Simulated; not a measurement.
Reaction (redistribution): `O[SiH2]C[SiH](O)F` + `[CH3][SnH]([OH])[SH]` → `O[SiH2]C[SiH](O)O` + `[CH3][SnH]([F])[SH]`

Isolated molecules relaxed with PBE0-D4/def2-TZVP; ΔE leaves out vibrations. CCSD(T)/CBS adds triple-zeta CCSD(T) − MP2 to the extrapolated MP2 energy (def2 sets, frozen cores). DFT in def2-TZVPP. def2 core potentials past Kr. For Sn outer-core shells are correlated without core-valence functions, which leaves a few kJ/mol of doubt a bond. One conformer a species, not always the lowest.

```json
{"species": "`O[SiH2]C[SiH](O)F`", "PBE-D4 energy (Eh)": "-871.32685"}
{"species": "`[CH3][SnH]([OH])[SH]`", "PBE-D4 energy (Eh)": "-729.23249"}
{"species": "`O[SiH2]C[SiH](O)O`", "PBE-D4 energy (Eh)": "-847.29519"}
{"species": "`[CH3][SnH]([F])[SH]`", "PBE-D4 energy (Eh)": "-753.26063"}
```

Task: Work out ΔE.

Result: ΔE = (-847.29519) + (-753.26063) − (-871.32685) − (-729.23249) = 0.00352 Eh = +9.2 kJ/mol. CCSD(T)/CBS gives +15.3 kJ/mol.

Largest T1 diagnostic among the species: 0.013.

In def2-TZVPP, CCSD(T) changes the Hartree–Fock value by +4.4 kJ/mol (the triples alone add +0.3 kJ/mol) and MP2 changes it by +6.0 kJ/mol.

Wall-clock times of runs on species here: PBE0-D4/def2-TZVP vibrational analysis (2 runs), 2.5 to 3.1 min each. They ran on 4 threads of Intel Xeon Platinum 8259CL (where recorded). Some shared hosts; development build.
